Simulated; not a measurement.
Born–Oppenheimer molecular dynamics of C$_{2}$H$_{5}$OSi (9 atoms, charge 1, multiplicity 1). It starts from a relaxed structure.

These are results of UKS PBE0-D4/def2-SVP, not measurements.

```
ensemble        : NVT, Langevin thermostat
time step       : 0.5 fs
steps asked     : 150
set temperature : 300 K
friction        : 0.001 /fs
seed            : 748193
```

Frames 1 fs apart, positions in Å, forces in eV/Å.

Velocities at 60 fs (Å/ps):

```
C 8.06 -1.90 -0.32
C 0.44 2.35 0.35
O -6.37 -1.73 0.76
Si 1.19 0.97 2.68
H 12.16 -4.42 2.80
H 10.98 -3.43 1.87
H -3.27 -16.84 -11.88
H 13.61 7.53 9.79
H -0.03 2.45 5.86
```

```xyz
9
Properties=species:S:1:pos:R:3:forces:R:3 time_fs=60 energy_less_start_eV=0.157 T=134
C 0.217 1.581 -0.398 -0.01 -0.04 -0.29
C 0.104 0.871 0.720 0.82 -1.06 0.14
O -0.026 -0.551 0.657 0.00 1.33 0.24
Si 0.080 -1.931 -0.091 0.22 0.62 -0.01
H 0.227 1.152 -1.422 -0.25 0.07 0.59
H 0.329 2.667 -0.349 0.05 0.02 0.17
H 0.297 1.180 1.778 -0.61 -0.08 -0.88
H 0.561 -1.978 -1.482 -0.06 -0.15 -0.09
H -0.270 -2.989 0.823 -0.16 -0.71 0.13
9
Properties=species:S:1:pos:R:3:forces:R:3 time_fs=61 energy_less_start_eV=0.149 T=139
C 0.225 1.579 -0.399 -0.01 0.02 -0.13
C 0.105 0.873 0.721 0.70 -1.38 -0.44
O -0.033 -0.552 0.657 0.01 1.46 0.26
Si 0.081 -1.930 -0.089 0.20 0.47 0.05
H 0.238 1.148 -1.416 -0.25 0.03 0.44
H 0.341 2.663 -0.346 0.06 0.04 0.14
H 0.291 1.163 1.763 -0.50 0.18 -0.25
H 0.574 -1.971 -1.473 -0.05 -0.17 -0.14
H -0.270 -2.990 0.829 -0.14 -0.65 0.06
9
Properties=species:S:1:pos:R:3:forces:R:3 time_fs=62 energy_less_start_eV=0.149 T=139
C 0.233 1.577 -0.399 -0.01 0.14 0.19
C 0.106 0.874 0.721 0.54 -1.67 -1.18
O -0.039 -0.553 0.658 0.01 1.52 0.27
Si 0.082 -1.929 -0.086 0.16 0.26 0.16
H 0.247 1.145 -1.406 -0.25 -0.06 0.15
H 0.354 2.661 -0.343 0.06 0.04 0.12
H 0.281 1.148 1.745 -0.36 0.46 0.53
H 0.587 -1.968 -1.465 -0.05 -0.17 -0.16
H -0.273 -2.996 0.836 -0.10 -0.51 -0.07
9
Properties=species:S:1:pos:R:3:forces:R:3 time_fs=63 energy_less_start_eV=0.155 T=130
C 0.241 1.576 -0.400 -0.02 0.26 0.54
C 0.108 0.873 0.720 0.41 -1.84 -1.71
O -0.045 -0.552 0.659 0.02 1.52 0.25
Si 0.083 -1.927 -0.083 0.11 0.01 0.26
H 0.254 1.141 -1.395 -0.23 -0.17 -0.20
H 0.367 2.658 -0.339 0.06 0.05 0.09
H 0.268 1.138 1.734 -0.25 0.66 1.11
H 0.598 -1.966 -1.460 -0.06 -0.17 -0.13
H -0.277 -3.007 0.843 -0.04 -0.31 -0.23
9
Properties=species:S:1:pos:R:3:forces:R:3 time_fs=64 energy_less_start_eV=0.148 T=133
C 0.248 1.574 -0.399 -0.01 0.34 0.71
C 0.110 0.872 0.718 0.34 -1.85 -1.67
O -0.052 -0.552 0.661 0.03 1.48 0.23
Si 0.084 -1.926 -0.080 0.06 -0.25 0.35
H 0.258 1.135 -1.386 -0.21 -0.23 -0.43
H 0.381 2.655 -0.334 0.05 0.04 0.06
H 0.253 1.134 1.732 -0.22 0.71 1.21
H 0.608 -1.966 -1.457 -0.07 -0.16 -0.07
H -0.284 -3.021 0.848 0.03 -0.09 -0.39
9
Properties=species:S:1:pos:R:3:forces:R:3 time_fs=65 energy_less_start_eV=0.121 T=156
C 0.256 1.573 -0.399 0.01 0.37 0.64
C 0.112 0.869 0.714 0.32 -1.69 -1.03
O -0.058 -0.550 0.662 0.04 1.40 0.20
Si 0.085 -1.925 -0.077 0.02 -0.46 0.39
H 0.260 1.127 -1.381 -0.18 -0.19 -0.47
H 0.396 2.654 -0.329 0.03 0.00 0.03
H 0.235 1.137 1.741 -0.24 0.59 0.75
H 0.617 -1.968 -1.455 -0.09 -0.14 -0.01
H -0.290 -3.036 0.848 0.09 0.11 -0.51
9
Properties=species:S:1:pos:R:3:forces:R:3 time_fs=66 energy_less_start_eV=0.092 T=185
C 0.263 1.572 -0.398 0.02 0.31 0.37
C 0.115 0.864 0.710 0.30 -1.38 -0.07
O -0.065 -0.548 0.663 0.06 1.24 0.16
Si 0.086 -1.924 -0.073 -0.02 -0.60 0.42
H 0.259 1.116 -1.381 -0.14 -0.06 -0.33
H 0.410 2.652 -0.323 0.02 -0.03 -0.01
H 0.215 1.145 1.757 -0.26 0.38 0.00
H 0.625 -1.972 -1.452 -0.10 -0.12 0.04
H -0.296 -3.051 0.844 0.13 0.26 -0.57
9
Properties=species:S:1:pos:R:3:forces:R:3 time_fs=67 energy_less_start_eV=0.077 T=198
C 0.271 1.571 -0.396 0.02 0.13 -0.03
C 0.119 0.858 0.706 0.23 -1.00 0.85
O -0.071 -0.544 0.664 0.07 1.01 0.10
Si 0.088 -1.923 -0.070 -0.04 -0.65 0.41
H 0.257 1.105 -1.385 -0.09 0.13 -0.06
H 0.424 2.650 -0.318 0.01 -0.03 -0.04
H 0.193 1.157 1.772 -0.24 0.13 -0.72
H 0.631 -1.977 -1.448 -0.10 -0.09 0.08
H -0.302 -3.063 0.835 0.15 0.36 -0.58
9
Properties=species:S:1:pos:R:3:forces:R:3 time_fs=68 energy_less_start_eV=0.072 T=206
C 0.279 1.570 -0.395 0.01 -0.11 -0.37
C 0.122 0.852 0.702 0.13 -0.58 1.40
O -0.078 -0.540 0.665 0.08 0.70 0.04
Si 0.089 -1.923 -0.067 -0.06 -0.58 0.37
H 0.254 1.095 -1.389 -0.04 0.32 0.21
H 0.439 2.647 -0.312 0.00 -0.01 -0.06
H 0.168 1.170 1.781 -0.17 -0.06 -1.17
H 0.637 -1.983 -1.444 -0.09 -0.06 0.10
H -0.307 -3.072 0.822 0.14 0.38 -0.52
9
Properties=species:S:1:pos:R:3:forces:R:3 time_fs=69 energy_less_start_eV=0.062 T=224
C 0.286 1.569 -0.394 -0.01 -0.32 -0.57
C 0.125 0.845 0.700 0.01 -0.18 1.55
O -0.085 -0.535 0.667 0.09 0.32 -0.03
Si 0.090 -1.923 -0.063 -0.05 -0.41 0.31
H 0.251 1.087 -1.393 0.02 0.45 0.39
H 0.455 2.644 -0.308 -0.02 0.01 -0.08
H 0.141 1.182 1.778 -0.07 -0.17 -1.27
H 0.642 -1.988 -1.438 -0.08 -0.03 0.09
H -0.310 -3.078 0.803 0.10 0.33 -0.40
9
Properties=species:S:1:pos:R:3:forces:R:3 time_fs=70 energy_less_start_eV=0.044 T=246
C 0.295 1.567 -0.393 -0.02 -0.43 -0.54
C 0.129 0.838 0.699 -0.10 0.21 1.28
O -0.091 -0.530 0.668 0.10 -0.09 -0.08
Si 0.091 -1.923 -0.059 -0.02 -0.17 0.20
H 0.249 1.085 -1.392 0.07 0.48 0.39
H 0.470 2.641 -0.305 -0.04 -0.02 -0.08
H 0.112 1.194 1.764 0.04 -0.19 -1.03
H 0.648 -1.993 -1.431 -0.06 0.00 0.09
H -0.312 -3.081 0.780 0.04 0.22 -0.24
9
Properties=species:S:1:pos:R:3:forces:R:3 time_fs=71 energy_less_start_eV=0.028 T=261
C 0.303 1.565 -0.393 -0.03 -0.48 -0.30
C 0.133 0.831 0.700 -0.19 0.53 0.63
O -0.097 -0.526 0.669 0.10 -0.50 -0.12
Si 0.093 -1.923 -0.056 0.01 0.10 0.07
H 0.247 1.087 -1.388 0.12 0.41 0.24
H 0.485 2.639 -0.304 -0.06 -0.04 -0.08
H 0.083 1.202 1.739 0.13 -0.10 -0.46
H 0.654 -1.998 -1.423 -0.04 0.03 0.06
H -0.315 -3.083 0.756 -0.04 0.06 -0.04
```

Of the whole run (75 fs, mean temperature of the second half 188 K): The mean temperature of the second half is 37 % below the set value. A run of 0.075 ps of so small a system gives no equilibrium averages.

Time of the run: 10 min on 2 threads of Arm Neoverse N1, on a shared host, peak memory 0.21 GiB.
